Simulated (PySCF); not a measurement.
C$_{9}$H$_{11}$, charge +1, singlet, at a GFN2-xTB geometry (a state made from the parent by changing its charge); MP2/STO-3G (PySCF).

PySCF was given this input:
```python
from pyscf import gto, scf, mp

mol = gto.Mole()
mol.atom = '''
    C    -0.799341    2.700150   -0.409669
    C    -0.416402    1.406593   -0.213409
    C    -1.394587    0.382993    0.027566
    C    -1.011676   -0.923257    0.226004
    C    -1.995283   -2.011708    0.478465
    C     0.362508   -1.224540    0.185788
    C     1.362473   -0.261726   -0.046218
    C     2.791509   -0.677920   -0.070393
    C     0.972568    1.042575   -0.243854
    H    -1.839301    2.990619   -0.389947
    H    -0.076747    3.481736   -0.592043
    H    -2.437872    0.660482    0.049736
    H    -1.909602   -2.781648   -0.286850
    H    -3.013306   -1.634939    0.481918
    H    -1.794262   -2.485810    1.437983
    H     0.666645   -2.251909    0.341661
    H     2.952553   -1.426861   -0.844349
    H     3.448306    0.165519   -0.258977
    H     3.067892   -1.131024    0.880483
    H     1.705079    1.814871   -0.425299
'''
mol.basis = 'sto-3g'
mol.charge = 1
mol.spin = 0
mol.verbose = 4
mol.build()

mf = scf.RHF(mol)
mf.kernel()

pt = mp.MP2(mf)
pt.kernel()
print('E(MP2) = %.10f' % pt.e_tot)
```

What the program printed (banner, timings and long lists left out):

```
PySCF version 2.14.0

[INPUT] verbose = 4
[INPUT] num. atoms = 20
[INPUT] num. electrons = 64
[INPUT] charge = 1
[INPUT] spin (= nelec alpha-beta = 2S) = 0
[INPUT] symmetry False subgroup None
[INPUT] Mole.unit = angstrom
[INPUT] Symbol           X                Y                Z      unit          X                Y                Z       unit  Magmom
[...]
nuclear repulsion = 410.737435838724
number of shells = 38
number of NR pGTOs = 168
number of NR cGTOs = 56
basis = sto-3g
ecp = {}

******** <class 'pyscf.scf.hf.RHF'> ********
method = RHF
initial guess = minao
damping factor = 0
level_shift factor = 0
DIIS = <class 'pyscf.scf.diis.CDIIS'>
diis_start_cycle = 1
diis_space = 8
diis_damp = 0
SCF conv_tol = 1e-09
SCF conv_tol_grad = None
SCF max_cycles = 50
direct_scf = True
direct_scf_tol = 1e-13
Set gradient conv threshold to 3.16228e-05
Initial guess from minao.
init E= -345.666721015818
[...]
cycle= 1 E= -342.754424342237  delta_E= 2.91  |g|= 0.396  |ddm|= 5.75
[...]
cycle= 2 E= -342.820120933231  delta_E= -0.0657  |g|= 0.107  |ddm|= 0.736
[...]
cycle= 3 E= -342.824625092553  delta_E= -0.0045  |g|= 0.0405  |ddm|= 0.222
[...]
cycle= 4 E= -342.825316163835  delta_E= -0.000691  |g|= 0.0106  |ddm|= 0.071
[...]
cycle= 5 E= -342.825385268179  delta_E= -6.91e-05  |g|= 0.0047  |ddm|= 0.0195
[...]
cycle= 6 E= -342.825407888765  delta_E= -2.26e-05  |g|= 0.00199  |ddm|= 0.0134
[...]
cycle= 7 E= -342.825412857206  delta_E= -4.97e-06  |g|= 0.000536  |ddm|= 0.00847
[...]
cycle= 8 E= -342.825413037532  delta_E= -1.8e-07  |g|= 0.000185  |ddm|= 0.00117
[...]
cycle= 9 E= -342.8254130777  delta_E= -4.02e-08  |g|= 6.53e-05  |ddm|= 0.00067
[...]
cycle= 10 E= -342.825413080519  delta_E= -2.82e-09  |g|= 1.82e-05  |ddm|= 0.000185
[...]
cycle= 11 E= -342.82541308072  delta_E= -2.01e-10  |g|= 7.01e-06  |ddm|= 4.27e-05
[...]
Extra cycle  E= -342.82541308074  delta_E= -1.96e-11  |g|= 2.38e-06  |ddm|= 1.22e-05
converged SCF energy = -342.82541308074

******** <class 'pyscf.mp.mp2.RMP2'> ********
nocc = 32, nmo = 56
E(RMP2) = -343.337792647067  E_corr = -0.512379566327011
E(SCS-RMP2) = -343.358732764863  E_corr = -0.533319684123324
E_corr(same-spin) = -0.0940797640027956
E_corr(oppo-spin) = -0.418299802324216
E(MP2) = -343.3377926471
```
